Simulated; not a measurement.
Reaction (redistribution): `FB[SiH3]` + `CSC[CH2][AlH2]` → `FBC[CH2][AlH2]` + `CS[SiH3]`

Calculated with an electronic-structure code (gas phase, PBE0-D4/def2-TZVP geometries, no zero-point term in ΔE). CBS: MP2 limit from def2 TZ/QZ plus the TZ coupled-cluster correction, frozen cores. Functionals use def2-TZVPP. Each species was taken in one conformer, which may not be the lowest. Close contacts that the SMILES don't draw, and that count in the energies: Al···S 2.49 Å in `CSC[CH2][AlH2]`.

CCSD(T)/CBS gives -19.5 kcal/mol.

Task: Another level gave -20.8 kcal/mol. Which?
A. B2PLYP/def2-TZVPP
B. HF/def2-TZVPP
C. PBE/def2-TZVPP
D. r2SCAN/def2-TZVPP

Result: A. B2PLYP -20.8, r2SCAN -19.8, PBE -18.0, HF/def2-TZVPP -22.6 kcal/mol.

Largest T1 diagnostic among the species: 0.014.

The D4 term adds +1.4 kcal/mol with B3LYP and +0.8 kcal/mol with PBE0; it sums over pairs of atoms, weighted by their polarisabilities, and B3LYP, whose exchange is more repulsive, gets the larger term. In def2-TZVPP, CCSD(T) changes the Hartree–Fock value by +3.5 kcal/mol (the triples alone add +0.6 kcal/mol) and MP2 changes it by +1.6 kcal/mol.

B3LYP here is the variant with VWN-RPA as its local correlation; programs differ in this.

CCSD(T)/CBS has its own doubt, a few kJ/mol and more with outer-core shells, so smaller differences from it don't rank the levels.

Wall-clock times of runs on species here (7 to 14 atoms): PBE0-D4/def2-TZVPP single point (4 runs), 1.2 to 4.1 s each; CCSD(T)/def2-TZVPP single point (4 runs), 14 s to 15 min each. They ran on 2 to 4 threads of Arm Neoverse V1 or Arm Neoverse V2 (where recorded). Some hosts were shared, and the program was a development build.
